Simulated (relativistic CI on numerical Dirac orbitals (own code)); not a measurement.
## Sensitivity of the levels of Ac VII to α and to the nuclear radius

Computed by Dirac-Coulomb-Breit CI, KLI orbitals optimised for each configuration, derivatives by finite differences, unscaled Slater integrals, QED left out (own radial code, finite nucleus).

CI space (outside the closed core [Xe] 4f14 5d10): 6s²6p³, 6s6p⁴, 6s²6p²6d, 6s²6p²5f, 6p⁵, 6s²6p²6f, 6s²6p5f², 6s²5f²6d, 6s²5f³, 6s²5f²6f, 6s²6p6d², 6s²6d³, 6s²5f6d², 6s²6d²6f. Double excitations out of closed p, d and f shells are left out; levels of such configurations are missing from the list, as are those of other unlisted configurations, and high levels can miss mixing partners.

With x = (α/α₀)² − 1 an excitation energy changes as ω = ω₀ + qx; K = 2q/ω₀ is the relative enhancement. Terms are leading LS components, so labels can repeat. The field-shift factor is F = δν/δ⟨r²⟩ for the transition from the lowest level.

Lowest level 6s²6p³ ²P°3/2.

| Level | ω₀ (cm⁻¹) | q (cm⁻¹) | K | F (GHz/fm²) |
| --- | --- | --- | --- | --- |
| 6s²6p³ ⁴S°3/2 | 57385.4 | 90260 | 3.15 | -35.3 |
| 6s²6p³ ²D°5/2 | 67035.0 | 90610 | 2.7 | -34.9 |
| 6s²6p³ ²P°1/2 | 77558.0 | 93310 | 2.41 | -42 |
| 6s²6p³ ²P°3/2 | 136211.8 | 185800 | 2.73 | -80.9 |
| 6s²6p²5f ⁴G°5/2 | 141699.7 | 36380 | 0.513 | -7.68 |
| 6s²6p²5f ²F°7/2 | 148462.7 | 39700 | 0.535 | -6.51 |
| 6s²6p²6d ⁴F3/2 | 180911.6 | 12150 | 0.134 | -16 |
| 6s6p⁴ ⁴P5/2 | 181997.7 | 95920 | 1.05 | -287 |
| 6s²6p²5f ²G°7/2 | 194732.8 | 124600 | 1.28 | -44.8 |
| 6s²6p²5f ⁴G°5/2 | 196274.0 | 125200 | 1.28 | -45.1 |
| 6s²6p²5f ⁴G°9/2 | 200631.3 | 128300 | 1.28 | -44.4 |
| 6s²6p²5f ⁴D°7/2 | 201330.7 | 128900 | 1.28 | -44.6 |
| 6s²6p²5f ⁴F°3/2 | 201424.4 | 125200 | 1.24 | -45 |

At this charge configurations can still be misplaced by up to about 7 % of their energy. Levels and lines within the n = 5 or 6 shells can be off by up to 10 % or somewhat more, and those that change n by about 2 %, since core polarisation is missing. Levels that differ in their count of f electrons can be misplaced by several ten thousand cm⁻¹, since the correlation energy of f electrons is missing or only estimated; rates across such gaps can be off by orders of magnitude.
